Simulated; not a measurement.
PBE against PBE0 for [C2H7Si]+. Each level is taken at its own relaxed geometries (where no basis is named, def2-TZVP; DFT functionals carry a dispersion term only where D3 is named).

The structure compared is the lowest at PBE0 among those that both levels reach and that pass the checks made (modes over 15 cm⁻¹, clear bonding, no singlet with degenerate open orbitals and, where defined, T1 under 0.022 for singlets or 0.03 for open shells and <S²> within 0.1 of the pure value). Its geometry at PBE0:

```xyz
10

C     -1.6011     0.2324     0.2060
Si    -0.0280    -0.5095    -0.3097
C      1.6226     0.1636     0.0279
H     -2.2141     0.4185    -0.6863
H     -2.1618    -0.4992     0.8032
H     -1.4804     1.1572     0.7701
H     -0.0968    -1.7759    -1.0653
H      2.1689     0.2711    -0.9183
H      2.1880    -0.5740     0.6145
H      1.6027     1.1158     0.5579
```
Charge +1, spin multiplicity 1.

| quantity | PBE | r2SCAN | B3LYP (VWN5) | PBE0 | PBE − PBE0 |
|---|---|---|---|---|---|
| mean C–H bond of the singlet (Å) | 1.103 | 1.096 | 1.095 | 1.096 | +0.007 |
| mean C–Si bond of the singlet (Å) | 1.824 | 1.812 | 1.822 | 1.814 | +0.010 |
| mean Si–H bond of the singlet (Å) | 1.487 | 1.475 | 1.472 | 1.476 | +0.011 |
| highest mode of the singlet (cm⁻¹) | 3086 | 3150 | 3135 | 3166 | -80 |
| harmonic zero-point energy of the singlet (kcal/mol) | 48.78 | 49.98 | 50.10 | 50.20 | -1.42 |

Singlets are unrestricted at PBE, r2SCAN, B3LYP (VWN5), PBE0. Only some starts were tried; other isomers or loose complexes may lie lower. Multiplicity 3 is left out (borderline bonding at PBE0). Modes are matched by rank, not by symmetry. 

PBE0 is itself an approximate functional, so these are differences between two approximations. Differences are taken before rounding.
Bonds are judged by distance (1.2 times the sum of covalent radii, 1.32 for bridging hydrogen, 1.5 where pieces are held stiffly; atoms across a flat four-ring of two O, N, S or halogen bridges, and doubly bridged s-block atoms, are not joined).
